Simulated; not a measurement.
Reactions of `BCB(C)Cl`.

Isolated molecules relaxed with PBE0-D4/def2-TZVP; ΔE leaves out vibrations. CCSD(T)/CBS adds triple-zeta CCSD(T) − MP2 to the extrapolated MP2 energy (def2 sets, frozen cores). This one scheme is used for every species. For Br, Ge, Se outer-core shells are correlated without core-valence functions, which leaves a few kJ/mol of doubt a bond. Scalar relativity is left out up to krypton. Each species was taken in one conformer, which may not be the lowest.

Q: Order these by ΔE at CCSD(T)/CBS, lowest first. (An estimate is asked.)
A. `BCB(C)Cl` + HBr → `CB(Cl)Br` + `BC`
B. `BCB(C)Cl` + `CN[SiH2]Cl` → `CNB(C)Cl` + `BC[SiH2]Cl`
C. `BCB(C)Cl` + `C=N` → `BCN=C` + `CBCl`
D. `BCB(C)Cl` + `C=[C](N)[AlH2]` → `B[C](=C)[AlH2]` + `CB(Cl)CN`
E. `BCB(C)Cl` + `[CH3][GeH2][SeH]` → `CB(Cl)[SeH]` + `B[CH2][GeH2][CH3]`
F. `BCB(C)Cl` + `CC(C)N` → `BNC(C)C` + `CB(C)Cl`
G. `BCB(C)Cl` + `BN[SiH3]` → `BB(C)Cl` + `BCN[SiH3]`
H. `BCB(C)Cl` + `FCC(F)Cl` → `BCC(F)Cl` + `CB(Cl)CF`

A: F (-1.45 eV), B (-0.73 eV), A (-0.61 eV), E (0.00 eV), H (+0.22 eV), D (+0.39 eV), C (+0.86 eV), G (+2.72 eV).

Largest T1 diagnostic: 0.012, for `BN[SiH3]`.

Wall times of runs on species here (2 to 15 atoms): PBE0-D4/def2-TZVP relaxation (25 runs), 2.5 to 84 s each; PBE0-D4/def2-TZVP vibrational analysis (21 runs), 3.5 s to 3.1 min each. They ran on 2 to 4 threads of various AMD EPYC, Arm Neoverse and Intel Xeon processors (where recorded). Some hosts were shared with other jobs. The program was a development build.
